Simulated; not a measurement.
The numbers below are computed, except where a source is named.
Ionisation ladder of radium, from Ra LXVII to Ra LXXXV. Each ion is in the ground configuration listed by NIST, and IE = E(next ion) - E(this ion). Code: a radial shooting solver on a logarithmic mesh with Libxc functionals. Model: non-relativistic Kohn-Sham, TPSS, spin-polarised, spherical densities, point nucleus; open shells are filled with parallel spins first (spin-orbit coupling, left out, can overturn this in heavy ions); meta-GGA in the generalised Kohn-Sham scheme; relativity is left out, which matters for an element this heavy.

species     configuration  E (hartree)  IE, Delta-SCF (eV)  <r> HOMO (bohr)  IE, NIST (eV)    kind  error (eV)
Ra LXVII         [Ar] 3d4  -18556.5073              7589.0            0.139           7720  theory      -131.0
Ra LXVIII        [Ar] 3d3  -18277.6158              7753.5            0.138           7890  theory      -136.5
Ra LXIX          [Ar] 3d2  -17992.6816              7918.5            0.137           8080  theory      -161.5
Ra LXX           [Ar] 3d1  -17701.6830              8083.8            0.136           8250  theory      -166.2
Ra LXXI              [Ar]  -17404.6084              8538.2            0.158           8730  theory      -191.8
Ra LXXII     [Ne] 3s2 3p5  -17090.8356              8677.5            0.158           8880  theory      -202.5
Ra LXXIII    [Ne] 3s2 3p4  -16771.9447              8813.8            0.157           9040  theory      -226.2
Ra LXXIV     [Ne] 3s2 3p3  -16448.0429              8998.7            0.156           9200  theory      -201.3
Ra LXXV      [Ne] 3s2 3p2  -16117.3462              9140.5            0.156          10190  theory     -1049.5
Ra LXXVI     [Ne] 3s2 3p1  -15781.4398              9279.2            0.155          10360  theory     -1080.8
Ra LXXVII        [Ne] 3s2  -15440.4338              9567.8            0.165          10720  theory     -1152.2
Ra LXXVIII       [Ne] 3s1  -15088.8233              9715.0            0.164          10890  theory     -1175.0
Ra LXXIX             [Ne]  -14731.8040               22540           0.0598          22900  theory      -359.7
Ra LXXX      [He] 2s2 2p5  -13903.4618               22913           0.0595          23300  theory      -387.3
Ra LXXXI     [He] 2s2 2p4  -13061.4343               23275           0.0592          23750  theory      -475.4
Ra LXXXII    [He] 2s2 2p3  -12206.1079               23778           0.0589          24160  theory      -382.5
Ra LXXXIII   [He] 2s2 2p2  -11332.3005               24158           0.0586          27830  theory     -3671.6
Ra LXXXIV    [He] 2s2 2p1  -10444.4963               24528           0.0584          28370  theory     -3841.6
Ra LXXXV         [He] 2s2   -9543.0934               25047           0.0694          29050  theory     -4002.6

Reference values: NIST Atomic Spectra Database (exp. = measured, semi-emp. = semi-empirical, theory = theoretical value adopted there). The ionisation energy per charge of the ion left behind rises most, in proportion, at Ra LXXIX ([Ne]), from 124.55 to 285.32 eV. Relativity is left out here, which matters for elements this heavy. Open shells are spherical and high-spin; term and fine-structure splittings are not resolved.

Run times: 20 timed runs behind this took 0.04 to 0.11 s of wall time each (median 0.08 s), on one thread (processor not recorded).
